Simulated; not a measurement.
One elementary step

Start structure (CH$_{7}$NO$_{2}$Si, singlet), relaxed at PBE0-D4/def2-TZVP:

| atom | x (Å) | y (Å) | z (Å) |
| --- | --- | --- | --- |
| Si1 | -0.0609 | 0.3080 | -0.1354 |
| N2 | 1.2546 | 0.9787 | 0.7176 |
| C3 | -0.4575 | -1.4809 | 0.1658 |
| H4 | 0.3905 | -2.1178 | -0.0963 |
| O5 | -1.4406 | 1.0936 | 0.2948 |
| O6 | 0.3836 | 0.5527 | -1.7028 |
| H7 | 2.1830 | 0.9489 | 0.3321 |
| H8 | 1.2600 | 1.0504 | 1.7202 |
| H9 | -0.6944 | -1.6492 | 1.2192 |
| H10 | -1.3238 | -1.8030 | -0.4184 |
| H11 | -1.3910 | 2.0512 | 0.2719 |
| H12 | -0.1034 | 0.0675 | -2.3689 |

The step: CH₇NO₂Si ([CH3][Si]([NH2])([OH])[OH]) → CH₄O₂Si ([CH2][Si]([OH])[OH]) + NH₃ (still joined by a long Si–N bond); bonds formed: N2–H4; bonds broken: C3–H4; bonds weakened to dative contacts: Si1–N2. Program: an electronic-structure code. Basis: def2-TZVPP and def2-QZVPP. Cores are frozen in the correlated methods. Extrapolation: Hartree–Fock as exp(−7.88 √X), correlation as X^−2.97. Energies below are by CCSD(T) at an estimated basis limit (MP2 extrapolated from triple and quadruple zeta, plus CCSD(T) − MP2 in triple zeta).

(1) What are the electronic barrier and the energy of the step, from the start structure to the end structure? (An estimate is asked for; the value comes from the calculation.)

T1 diagnostic: at most 0.012.

Results:

(1) Computed: Barrier 3.064 eV; step energy 2.337 eV (uphill); reverse barrier, their difference, 0.727 eV. Barrier and step energy count from the start structure, the reverse barrier from the end structure.

The saddle point: One imaginary mode of 1203i cm⁻¹.
```
  pair  start (Å)  saddle (Å)  end (Å)
 N2–H4       3.32        1.20     1.01
Si1–N2       1.71        1.88     1.96
 C3–H4       1.09        1.67     3.35
```

Zero-point energy (harmonic, PBE0-D4): ZPE is 2.509 eV at the start and 2.374 eV at the saddle, so the barrier goes from 3.064 to 2.929 eV.

First-order rate constant out of the start structure at 698 K by transition-state theory, with harmonic vibrational free energies alone and no tunnelling: ΔA‡ = 2.986 eV, so k = (kB T/h) exp(−ΔA‡/kB T) ≈ 10^-8 s⁻¹ (an order of magnitude at best: rotation, the number of equivalent paths and anharmonicity are left out).

Labels in which every atom is bracketed show which atoms are joined, not bond orders.

For scale, one of the runs: CCSD(T)/def2-TZVPP, 264 basis functions, launched by `dft run in.yaml --threads 8 --pin off --events-out ev --progress --plain --max-ram 19148MiB`. Time: 2 min of wall clock on 8 CPU threads of an Arm Neoverse V1; the host was shared. Peak host memory: 6.7 GiB.
